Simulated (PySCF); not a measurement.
Estimate the missing entries of this data sheet.

Compound: TiF4(bpy), C₁₀H₈F₄N₂Ti (singlet state).
SMILES: `[F][Ti]1([F])([F])([F])<-[n]2ccccc2-c2cccc[n]->12`

```tsv
property	level	value
point group	PBE0-D3(BJ)/def2-SVP	?
rotational constants A, B, C	PBE0-D3(BJ)/def2-SVP	0.501, 0.477, 0.275 GHz
dipole moment	CAM-B3LYP/def2-SVPD	?
HOMO energy	CAM-B3LYP/def2-SVPD	-9.02 eV
LUMO energy	CAM-B3LYP/def2-SVPD	-1.63 eV
lowest singlet excitation	TDDFT CAM-B3LYP/def2-SVPD	4.71 eV (263 nm, f = 0.376)
lowest triplet excitation (Tamm–Dancoff)	TDA CAM-B3LYP/def2-SVPD	?
static isotropic polarisability	CAM-B3LYP/def2-SVPD	162.4 au
electronic spatial extent ⟨r²⟩ about the centre of nuclear charge	CAM-B3LYP/def2-SVPD	3889 bohr²
13C chemical shifts (computed TMS as zero) by class	GIAO B3LYP/pcSseg-1 (pcSseg-2 on Ti)	157.5 (2 C), 157.4 (2 C), 144.8 (2 C), 131.1 (2 C), 125.2 (2 C) ppm
1H chemical shifts (computed TMS as zero) by class	GIAO B3LYP/pcSseg-1 (pcSseg-2 on Ti)	?
```

Electronic properties: PySCF, gas phase, density fitting. Geometry: PBE0-D3(BJ)/def2-SVP; no solvent, vibrations or thermal averaging.

Question: Give the lowest triplet excitation (Tamm–Dancoff).

Answer: 3.42 eV.

Question: The dipole moment?

Answer: 9.66 D.

Question: What are the 1H chemical shifts (computed TMS as zero) by class?

Answer: 9.30 (2 H), 7.99 (2 H), 7.92 (2 H), 7.39 (2 H) ppm.

Question: What is the point group?

Answer: C2v.

The rotational constants make it an asymmetric top with κ = (2B − A − C)/(A − C) = 0.8, nearer the oblate limit (+1). In atomic units the dipole is 3.80 e·bohr (1 au = 2.5417 D). With B = h/(8π²I), that is 505.379 GHz u Å² over I, the principal moments of inertia are 1007.9, 1060.6 and 1836.2 u Å² (most abundant isotopes); the inertial defect Ic − Ia − Ib is -232.3 u Å² (zero for a rigid planar frame, negative otherwise). No computed singlet falls in the visible range (750 to 380 nm, 1.65 to 3.26 eV); S1 lies 1.45 eV above its blue end.

Wall-clock times with 25 atoms in the input: B3LYP/pcSseg-1 Ti:pcSseg-2 NMR shielding, 81 s; TDDFT CAM-B3LYP/def2-SVPD, 3.9 min; PBE0-D3(BJ)/def2-SVP geometry optimisation, 6.5 min. They ran on 2 threads of Intel Xeon 6975P-C. Each time covers all that its run computed. The hosts were shared, so the times are rough.
